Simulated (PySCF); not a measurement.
Compound: C₂H₅AsO.
Atom-mapped SMILES: `[O:1]=[CH:2][CH2:3][AsH2:4]` (hydrogens: H5 on C2; H6, H7 on C3; H8, H9 on As4)

Torsions of this conformer, `[O:1]=[CH:2][CH2:3][AsH2:4]`: O1–C2–C3–As4 1°, H–As4–C3–C2 43°, H–As4–C3–C2 -47°.

The closed-shell ground state was solved at several levels (PySCF, density fitting, gas phase). One conformer (not necessarily the lowest) at the GFN2-xTB geometry, without solvent, vibrations or thermal averaging. The calculation is non-relativistic and has no spin–orbit coupling, an omission that weighs most on arsenic.

```
                       level  basis functions  HOMO (eV)  LUMO (eV)  gap (eV)  dipole (D)
               PBE0/pcSseg-1              117      -7.49      -0.74      6.75        2.39
              PBE0/def2-SVPD              141      -7.47      -0.91      6.56        2.49
B3LYP/pcJ-1 (pcSseg-1 on As)              172      -7.27      -1.00      6.27        2.44
```

(1) Estimate the row for wB97X-D/def2-SVPD, a basis of 141 functions; the other rows only guide the guess.

(2) Over all these levels, which gives the widest orbital gap and which the narrowest?

(3) How far do the dipole and the HOMO energy spread over the levels?

Results:

(1) HOMO -9.29 eV, LUMO 1.01 eV, gap 10.30 eV, dipole 2.53 D.

(2) wB97X-D/def2-SVPD (range-separated hybrid) has the widest, 10.30 eV, and B3LYP/pcJ-1 (pcSseg-1 on As) (global hybrid, 20 % exact exchange) the narrowest, 6.27 eV. Functional and basis both differ between the two, so the spread mixes both effects.

(3) The dipole runs from 2.39 to 2.53 D (mean 2.46 D) and the HOMO from -9.29 to -7.27 eV.

Timing: 4 timed runs behind this (inputs of 9 atoms) needed 8.9 to 49 s of wall time each, on one thread of Arm Neoverse N1 or Arm Neoverse V1. Of these: PBE0/pcSseg-1 NMR shielding, 8.9 s; TDDFT PBE0/def2-SVPD, 11 s; TDDFT wB97X-D/def2-SVPD, 24 s. This isn't a like-for-like benchmark. The hosts were shared, so the times are rough.
